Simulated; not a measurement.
A structure relaxed at PBE0-D4/def2-TZVP, charge 0, multiplicity 1:

| atom | x (Å) | y (Å) | z (Å) |
| --- | --- | --- | --- |
| S1 | 0.550 | -0.942 | -1.660 |
| C2 | 0.987 | 0.573 | -0.737 |
| O3 | 0.624 | 0.566 | 0.592 |
| Sn4 | -1.200 | -0.046 | 1.102 |
| H5 | 1.360 | -1.767 | -0.976 |
| H6 | 2.068 | 0.719 | -0.809 |
| H7 | 0.494 | 1.366 | -1.317 |
| H8 | -1.206 | -1.736 | 1.297 |
| H9 | -1.386 | 0.758 | 2.592 |
| H10 | -2.291 | 0.509 | -0.084 |

Question: Give its formula and SMILES.

Answer: CH6OSSn, `SC[O][SnH3]`.

Question: Summarise the bond lengths by kind.

Answer: 1 × C–S 1.827 Å; 1 × H–S 1.343 Å; 1 × C–O 1.377 Å; 2 × C–H 1.093 to 1.099 Å; 1 × O–Sn 1.990 Å; 3 × H–Sn 1.701 to 1.705 Å.

Results of the Gaussian-basis code of the program.

Wall time of a run on this molecule (10 atoms): PBE0-D4/def2-TZVP relaxation, 28 s. It ran on 4 threads of Arm Neoverse V1. The host was shared, and the program was a development build.
